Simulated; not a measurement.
Reactions of `[Br][Al]([Br])[Br]`.

Program: an electronic-structure code. Geometries: PBE0-D4/def2-TZVP. ΔE: electronic, gas phase. CCSD(T)/CBS adds triple-zeta CCSD(T) − MP2 to the extrapolated MP2 energy (def2 sets, frozen cores). This one scheme is used for every species, atoms too. DFT in def2-TZVPP. No spin–orbit coupling; open shells (•) take unrestricted orbitals. Spin–orbit coupling would lower the free atoms: a little for Al; clearly for Br. For Br, Ge outer-core shells are correlated without core-valence functions, so the limit isn't a true one: a few kJ/mol of doubt a bond, and 10 to 20 or more in all where bonds break to atoms. Scalar relativity is left out up to krypton. One conformer a species, not always the lowest.

| reaction | ωB97M-V (kcal/mol) | r2SCAN-D4 (kcal/mol) | ωB97X-V (kcal/mol) | CCSD(T)/def2-SVP (kcal/mol) |
| --- | --- | --- | --- | --- |
| `[Br][Al]([Br])[Br]` + `[NH2][GeH2][F]` → `[NH2][Al]([Br])[Br]` + `[F][GeH2][Br]` | -1.0 | -1.4 | -0.8 | 1.4 |
| `[Br][Al]([Br])[Br]` → `[Br][Al][Br]`• + Br• | 101.8 | 100.5 | 102.4 | 96.9 |
| `[Br][Al]([Br])[Br]` + H₂ → `[Br][AlH][Br]` + HBr | 31.5 | 33.2 | 30.9 | 29.3 |
| `[Br][Al]([Br])[Br]` + H₂O → `[OH][Al]([Br])[Br]` + HBr | 4.5 | 4.5 | 4.3 | 3.3 |
| `[Br][Al]([Br])[Br]` + HCl → `[Cl][Al]([Br])[Br]` + HBr | -0.2 | -0.3 | -0.3 | -1.2 |
| `[Br][Al]([Br])[Br]` → Al• + 3 Br• | 266.1 | 276.3 | 269.0 | 250.8 |
| `[Br][Al]([Br])[Br]` + H–F → `[F][Al]([Br])[Br]` + HBr | -5.2 | -5.5 | -5.6 | -7.4 |
| `[Br][Al]([Br])[Br]` + CH₄ → `[CH3][Al]([Br])[Br]` + HBr | 35.2 | 36.3 | 35.5 | 36.6 |
| `[Br][Al]([Br])[Br]` + NH₃ → `[NH2][Al]([Br])[Br]` + HBr | 13.7 | 14.1 | 13.6 | 13.0 |

**Question.** Give the CCSD(T)/CBS values in the same order. (An estimate is asked.)

**Answer.** Computed: 0.5, 105.6, 32.9, 6.0, 0.4, 276.3, -4.0, 36.5, 14.8 kcal/mol.

Largest T1 diagnostic: 0.018, for Al•.

Wall-clock times of runs on species here (2 to 7 atoms): PBE0-D4/def2-TZVPP single point (17 runs), 0.05 to 13 s each; r2SCAN-D4/def2-TZVPP single point (17 runs), 0.2 to 15 s each; B97M-V/def2-TZVPP single point (17 runs), 0.15 to 20 s each; wB97X-V/def2-TZVPP single point (17 runs), 0.15 to 28 s each; wB97M-V/def2-TZVPP single point (17 runs), 0.15 to 28 s each; PBE0-D4/def2-TZVP vibrational analysis (17 runs), 0.15 s to 5 min each. They ran on 2 to 4 threads of various AMD EPYC, Arm Neoverse and Intel Xeon processors (where recorded). Some hosts were shared, and the program was a development build.
